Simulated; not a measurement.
Consider the ligand exchange at a B–C bond: `CBC` + `[SiH3]S` → `CBS[SiH3]` + CH₄.

Computed with an electronic-structure code on PBE0-D4/def2-TZVP structures; ΔE is electronic, products minus reactants. CCSD(T)/CBS is the MP2 limit (def2-TZVPP, def2-QZVPP) plus CCSD(T) − MP2 in def2-TZVPP, frozen cores. This one scheme is used for every species. Functionals use def2-TZVPP. HSE06 is defined as in plane-wave codes. One conformer a species, not always the lowest.

`CBC`:

Z-matrix (Å, degrees):
```
C
B 1 1.558
H 1 1.093 2 113.7
H 1 1.102 2 105.5 3 114.6
H 1 1.092 2 115.1 3 -128.0
C 2 1.557 1 123.5 3 143.0
H 2 1.204 1 118.3 3 -36.9
H 6 1.102 2 105.4 1 -101.6
H 6 1.093 2 113.8 1 143.8
H 6 1.093 2 115.0 1 15.7
```

`[SiH3]S`:

Cartesian coordinates in Å:
```
Si 0.165 -0.129 0.485
S -0.104 -0.352 -1.624
H 0.936 1.098 0.811
H 0.926 -1.331 0.900
H -1.136 -0.081 1.199
H -0.787 0.795 -1.771
```

`CBS[SiH3]`:

Z-matrix (Å, degrees):
```
C
B 1 1.556
H 1 1.097 2 109.4
H 1 1.091 2 115.0 3 -122.7
H 1 1.097 2 109.4 3 114.7
S 2 1.793 1 120.7 3 122.6
H 2 1.200 1 120.8 3 -57.3
Si 6 2.149 2 99.2 1 -180.0
H 8 1.484 6 107.0 2 -179.8
H 8 1.483 6 110.3 2 -60.5
H 8 1.483 6 110.3 2 60.9
```

CH₄:

Z-matrix (Å, degrees):
```
C
H 1 1.090
H 1 1.090 2 109.5
H 1 1.090 2 109.5 3 -120.0
H 1 1.090 2 109.5 3 120.0
```

CCSD(T)/CBS gives -0.98 eV.

(1) Another level gave -0.95 eV. Which?
A. HSE06/def2-TZVPP
B. BLYP-D4/def2-TZVPP
C. CAM-B3LYP/def2-TZVPP
D. HF/def2-TZVPP

Largest T1 diagnostic among the species: 0.013.

Answers

(1) A. HSE06 -0.95, CAM-B3LYP -0.89, BLYP-D4 -1.00, HF/def2-TZVPP -0.85 eV.

In def2-TZVPP, CCSD(T) changes the Hartree–Fock value by −0.13 eV (the triples alone add −0.04 eV) and MP2 changes it by −0.19 eV. Leaving LDA and LC-ωPBE aside and taking each functional with its dispersion term where it has one, the values, not all of them listed here, spread over 0.10 eV, from revPBE-D4 to CAM-B3LYP-D4. At CCSD(T), def2-SVP lies −0.08 eV from the extrapolated value and def2-TZVPP −0.00 eV.

CCSD(T)/CBS has its own doubt, a few kJ/mol and more with outer-core shells, so smaller differences from it don't rank the levels.

Wall times of runs on species here (5 to 11 atoms): CCSD(T)/def2-SVP single point (4 runs), 0.2 to 4.3 s each; revPBE-D4/def2-TZVPP single point (4 runs), 0.25 to 3.2 s each; PBE0-D4/def2-TZVPP single point (4 runs), 0.25 to 4.8 s each; LC-wPBE/def2-TZVPP single point, 4.1 s; MP2/def2-QZVPP single point (3 runs), 5.5 to 33 s each; PBE0-D4/def2-TZVP vibrational analysis (4 runs), 1.7 s to 3.4 min each. They ran on 2 threads of Arm Neoverse V1 (where recorded). Some hosts were shared, and the program was a development build.
